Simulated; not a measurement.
Consider the formal exchange of groups at the Si–Zn bond: `FC[SiH2][ZnH]` + `CCCBr` → `FC[SiH2]Br` + `CC[CH2][ZnH]`.

Computed with an electronic-structure code on PBE0-D4/def2-TZVP structures; ΔE is electronic, products minus reactants. CCSD(T)/CBS adds triple-zeta CCSD(T) − MP2 to the extrapolated MP2 energy (def2 sets, frozen cores). Functionals use def2-TZVPP. B3LYP here is the variant with VWN-RPA as its local correlation; programs differ in this. For Br outer-core shells are correlated without core-valence functions, which leaves a few kJ/mol of doubt a bond. Scalar relativity is left out up to krypton. Each species was taken in one conformer, which may not be the lowest.

**Question.** Is it downhill or uphill in electronic energy at CCSD(T)/CBS, and by how much? (Estimate.)

**Answer.** The program gave: Downhill: ΔE = -22.2 kcal/mol.

**Question.** What do these levels give: PBE0-D4, B3LYP-D4, r2SCAN, CCSD(T)/def2-TZVPP, SCS-MP2/def2-QZVPP, HF/CBS(def2)? (Estimate.)

**Answer.** The calculation gave: PBE0-D4 -20.0, B3LYP-D4 -20.4, r2SCAN -21.6, CCSD(T)/def2-TZVPP -21.3, SCS-MP2/def2-QZVPP -23.5, HF/CBS(def2) -21.4 kcal/mol.

Largest T1 diagnostic among the species: 0.014.

From PBE to PBE0 (25 % exact exchange), in def2-TZVPP and without D4, ΔE moves by −0.9 kcal/mol.

Wall-clock times of runs on species here (8 to 12 atoms): PBE0-D4/def2-TZVPP single point (4 runs), 2.3 to 3.7 s each; CCSD(T)/def2-TZVPP single point (2 runs), 90 s to 3.1 min each. They ran on 4 threads of Arm Neoverse V1 or Arm Neoverse V2. The hosts were shared, so the times are rough. The program was a development build.
